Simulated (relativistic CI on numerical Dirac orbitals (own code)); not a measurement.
**What each ingredient does to the levels of Mt LXXXII**

Base calculation: Dirac-Coulomb-Breit CI, separate exchange-only KLI orbitals for each configuration, a model potential for QED, unscaled Slater integrals.

Configuration list (outside the closed core [Ne] 3s2): 3p6 3d10, 3p6 3d9 4s, 3p6 3d9 4p, 3p6 3d9 4d, 3p5 3d10 4s, 3p6 3d9 4f, 3p6 3d8 4s2, 3p5 3d10 4p, 3p6 3d8 4s 4p, 3p6 3d8 4s 4d, 3p6 3d9 5s, 3p5 3d10 4d, 3p6 3d8 4p2, 3p5 3d9 4s2, 3p5 3d10 4f, 3p6 3d9 5p. Levels of other configurations are missing.

The lowest level and the first level of each name with at least 55 % of one term (blank where a level has no safe partner in the second run):

| Level | Base (eV) | Shift (eV) |
| --- | --- | --- |
| 3p6 3d10 1S_0 | 0.00 | 0.00 |
| 3p6 3d9 4s 3D_3 | 3775.93 | +1.54 |
| 3p6 3d9 4s 1D_2 | 3779.70 | +1.54 |
| 3p6 3d9 4s 3D_1 | 4195.06 | +1.54 |
| 3p6 3d9 4s 3D_2 | 4196.97 | +1.54 |
| 3p6 3d9 4p 3F°_2 | 4390.34 | +1.60 |
| 3p6 3d9 4p 3F°_4 | 4817.24 | +1.60 |
| 3p6 3d9 4p 3D°_3 | 4826.38 | +1.60 |
| 3p5 3d10 4s 3P°_2 | 4860.58 | +1.87 |
| 3p5 3d10 4s 1P°_1 | 4868.27 | +1.87 |
| 3p6 3d9 4p 3P°_0 | 5231.95 | +1.60 |
| 3p6 3d9 4d 1P_1 | 5237.09 | +1.77 |
| 3p6 3d9 4d 3G_5 | 5239.54 | +1.77 |
| 3p6 3d9 4d 3D_3 | 5247.25 | +1.77 |

At this charge energies of transitions that change n are usually good to better than 1 %, and those within a shell (Δn = 0) to a few per cent.

One thing was changed in a second run, which moved the levels as shown. Which?
A. only the first 3 configurations
B. QED terms removed
C. Breit term removed
D. configuration mixing switched off
E. P86 correlation estimate

E. P86 correlation estimate. A correlation estimate moves all levels of a configuration together before mixing; mixed levels move by a weighted share.

LS names give the leading component of a level, which can be under half, so a name can repeat, a term be missing and a line seem to break the LS rules.

Run times: two timed runs behind this took 0.65 s of wall time each, on one thread (processor not recorded).
